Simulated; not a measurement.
Species: Fm2+. Configuration: [Rn] 5f12.

All-electron calculation, Dirac Kohn-Sham, PBE, spin-unpolarised, spherical densities, finite nucleus; open shells fill j = l - 1/2 first; Fermi nuclear charge, rms radius 5.89 fm (estimated from 0.836 A^(1/3) + 0.57 fm). Program: a radial shooting solver on a logarithmic mesh with Libxc functionals.

Energy parts (Ry):
part                        energy
total                  -69761.0133
kinetic                 89780.0765
electron-nucleus      -184036.5628
Hartree                 25616.6724
exchange-correlation    -1121.1993

Orbitals (lengths in bohr, moments of r in powers of bohr; <r^-3> diverges for s and p1/2):
orbital  occ.  eigenvalue (Ry)   <1/r>  <r^-3>      <r>      <r^2>
1s1/2       2        -10447.92   143.4       -  0.01201  0.0002052
2s1/2       2        -2016.795   37.02       -  0.04948   0.002977
2p1/2       2        -1953.592   37.10       -  0.03950   0.002004
2p3/2       4        -1523.905   25.12   48060  0.05089   0.003160
3s1/2       2        -522.9413   13.32       -   0.1294    0.01934
3p1/2       2        -493.3205   13.26       -   0.1208    0.01719
3p3/2       4        -392.1740   10.07   12370   0.1412    0.02321
3d3/2       4        -345.4671   9.977    2221   0.1211    0.01722
3d5/2       6        -326.0306   9.396    1620   0.1270    0.01880
4s1/2       2        -140.1075   5.717       -   0.2792    0.08818
4p1/2       2        -126.2641   5.613       -   0.2760    0.08689
4p3/2       4        -98.80825   4.524    3419   0.3147     0.1125
4d3/2       4        -76.92610   4.352   586.6   0.3084     0.1096
4d5/2       6        -72.05094   4.147   414.9   0.3195     0.1173
4f5/2       6        -43.21579   3.908   107.6   0.3022     0.1062
4f7/2       8        -41.86183   3.832   99.50   0.3075     0.1098
5s1/2       2        -32.90630   2.595       -   0.5677     0.3605
5p1/2       2        -27.17515   2.484       -   0.5844     0.3838
5p3/2       4        -20.07209   2.066   878.5   0.6659     0.4980
5d3/2       4        -11.67656   1.846   129.1   0.7283     0.6028
5d5/2       6        -10.62687   1.763   89.46   0.7563     0.6501
6s1/2       2         -5.44617   1.073       -    1.257      1.766
6p1/2       2         -3.74777  0.9509       -    1.400      2.208
6p3/2       4         -2.66807  0.7681   122.5    1.677      3.173
5f5/2       6         -1.50605   1.232   12.15    1.093      1.474
5f7/2       6         -1.36171   1.190   10.78    1.135      1.604

The highest occupied level is 5f7/2 at -18.527 eV. For comparison, the ionisation energy in NIST's Atomic Spectra Database is 23.2 eV (semi-empirical). In exact Kohn-Sham theory the highest level is minus the ionisation energy, but local and semilocal functionals leave it too shallow, through self-interaction and a potential that decays too fast; potentials with the right tail come closer. The density falls to 0.001 e/bohr^3 at r = 3.53 bohr. Summed over all electrons, <r^2> = 52.73 bohr^2, which gives a Langevin (diamagnetic) susceptibility term of -41.8 x 10^-6 cm^3/mol. The electron density at the nucleus is 1.218e+07 e/bohr^3.

Beside tabulated values, note that spin-unpolarised runs miss the spin-polarisation part of the exchange energy of open shells.

Time and hardware: the calculation behind this took 0.2 s of wall time on one thread (processor not recorded).
